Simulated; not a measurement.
Reactions of CH7AlSSi, SMILES `[CH3][AlH][S][SiH3]`.

Isolated molecules relaxed with PBE0-D4/def2-TZVP; ΔE leaves out vibrations. CCSD(T)/CBS adds triple-zeta CCSD(T) − MP2 to the extrapolated MP2 energy (def2 sets, frozen cores). This one scheme is used for every species. DFT in def2-TZVPP. def2 core potentials past Kr. For In, Se outer-core shells are correlated without core-valence functions, which leaves a few kJ/mol of doubt a bond. Scalar relativity is left out up to krypton. Each species was taken in one conformer, which may not be the lowest. Close contacts that the SMILES don't draw, and that count in the energies: H···Al 1.94 Å in `B[Se][AlH][CH3]`; H···Al 2.00 Å in `N[SiH2][AlH][S][SiH3]`.

```csv
reaction,CCSD(T)/CBS(def2) (kJ/mol)
`[CH3][AlH][S][SiH3]` + HCl → `[CH3][AlH][Cl]` + `[SiH3]S`,-42
`[CH3][AlH][S][SiH3]` + `[NH2][In]([OH])[SH]` → `[NH2][In]([SH])[O][SiH3]` + `[CH3][AlH][SH]`,?
`[CH3][AlH][S][SiH3]` → `[CH3][AlH][SH]` + `[SiH2]`,298
`[CH3][AlH][S][SiH3]` + `C#CO` → `C#C[O][AlH][CH3]` + `[SiH3]S`,-32
`[CH3][AlH][S][SiH3]` + `C[SiH3]` → `[SiH3][CH2][AlH][S][SiH3]` + CH₄,?
`[CH3][AlH][S][SiH3]` + `O[Si]1(Cl)CO1` → `CO[Si]1(Cl)CO1` + `[AlH2][S][SiH3]`,?
`[CH3][AlH][S][SiH3]` + `B[SeH]` → `B[Se][AlH][CH3]` + `[SiH3]S`,1
`[CH3][AlH][S][SiH3]` + CH₃OH → `C[O][AlH][S][SiH3]` + CH₄,-137
`[CH3][AlH][S][SiH3]` + `N[SiH3]` → `N[SiH2][AlH][S][SiH3]` + CH₄,-2
`[CH3][AlH][S][SiH3]` + H₂ → `[AlH2][S][SiH3]` + CH₄,-20
```

Fill in the missing values. (Best estimate.)

The program gave: `[CH3][AlH][S][SiH3]` + `[NH2][In]([OH])[SH]` → `[NH2][In]([SH])[O][SiH3]` + `[CH3][AlH][SH]`: -46.3 kJ/mol; `[CH3][AlH][S][SiH3]` + `C[SiH3]` → `[SiH3][CH2][AlH][S][SiH3]` + CH₄: -18.2 kJ/mol; `[CH3][AlH][S][SiH3]` + `O[Si]1(Cl)CO1` → `CO[Si]1(Cl)CO1` + `[AlH2][S][SiH3]`: +103.6 kJ/mol.

Largest T1 diagnostic: 0.015, for `[NH2][In]([OH])[SH]`.

Wall times of runs on species here (2 to 14 atoms): PBE0-D4/def2-TZVPP single point (23 runs), 0.05 to 15 s each; PBE0-D4/def2-TZVP vibrational analysis (17 runs), 0.15 s to 5.4 min each. They ran on 2 to 4 threads of various AMD EPYC, Arm Neoverse and Intel Xeon processors (where recorded). Some hosts were shared, and the program was a development build.
